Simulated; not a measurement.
The actinium ion Ac58+, 31 electrons, occupied as [Ar] 3d10 4s2 4p1.

Calculated with a radial shooting solver on a logarithmic mesh with Libxc functionals: Dirac Kohn-Sham, PBE, spin-unpolarised, spherical densities, point nucleus; open shells are shared between the two j in proportion to 2j + 1.

Energy parts (eV):
| part | energy |
|---|---|
| total | -626495.11 |
| kinetic | 769023.58 |
| electron-nucleus | -1491464.00 |
| Hartree | 104556.58 |
| exchange-correlation | -8611.26 |

Orbitals (lengths in bohr, moments of r in powers of bohr):
orbital      occ.  eigenvalue (eV)  <1/r>  small-component weight
1s1/2           2        -110345.3  116.1                1.18e-01
2s1/2           2        -23103.55  29.18                2.78e-02
2p1/2           2        -22391.00  29.07                2.78e-02
2p3/2           4        -19124.60  21.98                2.39e-02
3s1/2           2        -8130.922  10.85                9.82e-03
3p1/2           2        -7818.638  10.74                9.75e-03
3p3/2           4        -7039.973  8.881                8.64e-03
3d3/2           4        -6559.348  8.759                8.47e-03
3d5/2           6        -6395.901  8.371                8.19e-03
4s1/2           2        -4003.634  5.285                4.51e-03
4p1/2    0.333333        -3866.834  5.207                4.44e-03
4p3/2    0.666667        -3595.830  4.553                4.09e-03

The highest occupied level is 4p3/2 at -3595.8 eV. For comparison, the ionisation energy in NIST's Atomic Spectra Database is 3893 eV (theoretical). In exact Kohn-Sham theory the highest level is minus the ionisation energy, but local and semilocal functionals leave it too shallow, through self-interaction and a potential that decays too fast; potentials with the right tail come closer. Summed over all electrons, <r^2> = 0.7893 bohr^2, which gives a Langevin (diamagnetic) susceptibility term of -0.625 x 10^-6 cm^3/mol. The density falls to 0.001 e/bohr^3 at r = 0.76 bohr.

Beside tabulated values, note that spin-unpolarised runs miss the spin-polarisation part of the exchange energy of open shells.

Run time: the run behind this took 0.12 s of wall time on one thread (processor not recorded).
